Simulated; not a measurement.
C15H15Br3N3V⁺, that is fac-VBr3(py)3 with one electron fewer. The state is a quartet with charge 1. Geometry PBE-D4/def2-SVP, that of the neutral triplet; atoms count from 1.

Cartesian coordinates in Å:
```
V -1.228 0.453 -1.474
Br -3.294 -0.812 -1.763
N 0.700 1.163 -0.814
C 1.357 0.645 0.252
C 2.612 1.101 0.664
C 3.224 2.141 -0.052
C 2.546 2.681 -1.154
C 1.291 2.171 -1.506
H 0.847 -0.167 0.789
H 3.096 0.640 1.536
H 4.213 2.523 0.244
H 2.979 3.497 -1.750
H 0.721 2.560 -2.362
Br -2.077 2.739 -1.715
N -0.189 -1.518 -1.237
C -0.708 -2.548 -0.534
C -0.041 -3.766 -0.355
C 1.222 -3.940 -0.936
C 1.760 -2.879 -1.679
C 1.029 -1.693 -1.804
H -1.719 -2.396 -0.131
H -0.523 -4.566 0.224
H 1.771 -4.887 -0.823
H 2.739 -2.963 -2.173
H 1.397 -0.853 -2.412
Br -0.477 0.417 -3.815
N -1.746 0.676 0.699
C -1.317 1.785 1.350
C -1.590 2.029 2.700
C -2.350 1.100 3.423
C -2.821 -0.034 2.748
C -2.502 -0.202 1.396
H -0.766 2.517 0.743
H -1.215 2.952 3.166
H -2.585 1.265 4.486
H -3.446 -0.785 3.252
H -2.908 -1.046 0.817
```

Single mean-field runs in def2-TZVP are fitted with def2-universal-jkfit. At PBE0-D4/def2-TZVP a doublet of charge 1 lies 0.82 eV below the quartet, each at its own geometry.

Q: Estimate the Mulliken populations of the heavy atoms from the PBE0/def2-TZVP orbitals of the program.

A: 
```csv
atom,charge (e),spin (α − β),d electrons
V1,0.34,2.08,3.46
Br2,-0.25,0.04,–
N3,-0.17,-0.05,–
C4,-0.01,0.02,–
C5,-0.10,-0.01,–
C6,-0.11,0.02,–
C7,-0.12,-0.01,–
C8,0.00,0.02,–
Br14,-0.08,0.44,–
N15,-0.13,-0.05,–
C16,0.02,0.01,–
C17,-0.13,0.00,–
C18,-0.10,0.01,–
C19,-0.13,0.00,–
C20,0.00,0.02,–
Br26,-0.07,0.48,–
N27,-0.13,-0.05,–
C28,0.00,0.02,–
C29,-0.13,0.00,–
C30,-0.10,0.01,–
C31,-0.13,0.00,–
C32,-0.03,0.01,–
```
Mulliken values and Mayer orders depend strongly on the basis.

Q: Where does the spin sit?

A: Summed by element: V 2.08, Br 0.97, N -0.15, C 0.11, H -0.01, of 3 unpaired in all. Largest on single atoms: V1 2.08, Br26 0.48, Br14 0.44.

Q: And the Mayer bond orders between bonded heavy atoms (over 0.3)?

A: V1–Br2 1.08 (2.44 Å); V1–N3 0.47 (2.16 Å); V1–Br14 0.85 (2.45 Å); V1–N15 0.43 (2.24 Å); V1–Br26 0.82 (2.46 Å); V1–N27 0.43 (2.25 Å); N3–C4 1.28 (1.35 Å); N3–C8 1.32 (1.36 Å); C4–C5 1.46 (1.40 Å); C5–C6 1.41 (1.40 Å); C6–C7 1.43 (1.40 Å); C7–C8 1.46 (1.40 Å); N15–C16 1.36 (1.35 Å); N15–C20 1.30 (1.35 Å); C16–C17 1.47 (1.40 Å); C17–C18 1.44 (1.40 Å); C18–C19 1.43 (1.40 Å); C19–C20 1.48 (1.40 Å); N27–C28 1.28 (1.36 Å); N27–C32 1.38 (1.35 Å); C28–C29 1.49 (1.40 Å); C29–C30 1.43 (1.40 Å); C30–C31 1.44 (1.40 Å); C31–C32 1.47 (1.40 Å). Values over 0.3 also appear between atoms too far apart for a bond (Br14–Br26 0.30 at 3.52 Å); they arise where an orbital or an unpaired electron spreads over both atoms.
